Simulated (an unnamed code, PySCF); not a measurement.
Al(Cl)(OH)2(OH2) (AlClH4O3), SMILES O.[OH][Al]([OH])[Cl] (of its parts, which are bonded in the computed structure), neutral, multiplicity 1. Atoms are numbered in the order given.

```xyz
9

Al    -0.1186    -0.2645    -0.1513
Cl     1.5463     1.0561    -0.2164
O      0.1008    -1.7927     0.6163
H      0.9120    -2.3056     0.6113
O     -1.3213    -0.0981    -1.3757
H     -1.1561     0.1579    -2.2858
O     -1.4298     0.2450     1.2168
H     -1.4996    -0.5670     1.7517
H     -2.2504     0.3288     0.6971
```
Charge 0, spin multiplicity 1.

Geometry: B3LYP-D3(BJ)/def2-SVP. The structure was generated by enumeration; whether it is a known compound was not checked. One conformer was computed; it need not be the lowest.

Two levels are set side by side: PBE-D3(BJ)/def2-SVP (unnamed code) and B3LYP-D3(BJ)/def2-SVP (unnamed code). Each level has its own optimised geometry; the coordinates shown are those of the second. Frequencies come from the Hessian of PySCF at each geometry. Differences are taken from unrounded values.

```
quantity                            B3LYP-D3(BJ)
----------------------------------  ------------
mean bond length (Å)                       1.426
bond Al1–Cl2 (Å)                           2.126
bond Al1–O3 (Å)                            1.724
bond Al1–O5 (Å)                            1.724
bond Al1–O7 (Å)                            1.962
bond O3–H4 (Å)                             0.960
bond O5–H6 (Å)                             0.960
bond O7–H8 (Å)                             0.975
bond O7–H9 (Å)                             0.975
highest harmonic wavenumber (cm⁻¹)          3942
mean harmonic wavenumber (cm⁻¹)             1136
zero-point energy (kcal/mol)               34.09
```

Task: What does PBE-D3(BJ) give, and how far is it from B3LYP-D3(BJ)? (Estimate from the structure and the level; the computed values follow.)

Result: 
| quantity | PBE-D3(BJ) | PBE-D3(BJ) minus B3LYP-D3(BJ) |
|---|---|---|
| mean bond length (Å) | 1.437 | 0.011 |
| bond Al1–Cl2 (Å) | 2.130 | 0.004 |
| bond Al1–O3 (Å) | 1.739 | 0.015 |
| bond Al1–O5 (Å) | 1.739 | 0.015 |
| bond Al1–O7 (Å) | 1.981 | 0.018 |
| bond O3–H4 (Å) | 0.968 | 0.008 |
| bond O5–H6 (Å) | 0.968 | 0.008 |
| bond O7–H8 (Å) | 0.985 | 0.011 |
| bond O7–H9 (Å) | 0.985 | 0.010 |
| highest harmonic wavenumber (cm⁻¹) | 3839 | -103 |
| mean harmonic wavenumber (cm⁻¹) | 1102 | -34 |
| zero-point energy (kcal/mol) | 33.07 | -1.02 |

GGA bonds tend to be longer and softer than those of functionals with exact exchange. Differences between two approximate levels are no errors against the true value.
